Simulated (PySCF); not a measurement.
# Electron correlation in Rn (radon, neutral)

Starting occupation: [Rn]. All numbers are calculated (PySCF 2.14, X2C-1e with screened-nucleus spin-orbit coupling, Gaussian nucleus, in x2c-TZVPPall-2c with one added diffuse shell each of s, p, d, f type (12s12p10d4f, 126 functions)). Frozen: [Kr] 4d10 4f14; 26 electrons correlated; the 26 highest virtual spinors left out.

MP2 pair energies summed by pair of shells (mhartree):

```tsv
pair	energy	share (%)
5d3/2-5d5/2	-120.91	17.8
5d5/2-5d5/2	-88.52	13.1
5d5/2-6p3/2	-45.87	6.8
6p3/2-6p3/2	-43.78	6.5
6p1/2-6p3/2	-38.91	5.7
5d3/2-5d3/2	-38.71	5.7
5d3/2-6p3/2	-27.70	4.1
5d5/2-5p3/2	-26.87	4.0
5d5/2-6p1/2	-26.34	3.9
5d5/2-6s1/2	-24.94	3.7
6p3/2-6s1/2	-19.96	2.9
5d3/2-5p3/2	-19.10	2.8
5d3/2-6p1/2	-17.77	2.6
5d3/2-6s1/2	-16.06	2.4
5d5/2-5p1/2	-13.54	2.0
5p3/2-5p3/2	-11.90	1.8
5p1/2-5p3/2	-10.23	1.5
6p1/2-6p1/2	-10.03	1.5
6p1/2-6s1/2	-10.00	1.5
5d5/2-5s1/2	-9.62	1.4
5d3/2-5p1/2	-8.91	1.3
5p3/2-5s1/2	-6.57	1.0
5d3/2-5s1/2	-6.50	1.0
5p3/2-6s1/2	-6.12	0.9
6s1/2-6s1/2	-5.08	0.7
5p3/2-6p3/2	-4.61	0.7
5p3/2-6p1/2	-3.62	0.5
5p1/2-5s1/2	-3.26	0.5
5p1/2-5p1/2	-3.02	0.4
5p1/2-6s1/2	-2.29	0.3
```

Total MP2 correlation energy: -678.11 mhartree.

The virtual space was cut to 110 spinors, which keep -673.16 of the -678.11 mhartree of MP2 correlation.

| level | correlation energy (mhartree) |
| --- | --- |
| CCSD | -622.76 |

Diagnostics: T1 = 0.0030, largest double amplitude 0.045.

**Question.** Is a single reference adequate?

**Answer.** Yes: T1 lies below 0.03 and no double amplitude reaches 0.07.

This basis was not built for core-valence correlation, so the inner-shell part is incomplete.

Time and hardware: of two timed runs behind this, the shorter took 2.3 s of wall time and the longer 7.6 min, on 4 threads of Arm Neoverse V2. The hosts were shared with other jobs. Work shared with other runs, such as the integrals, isn't counted.
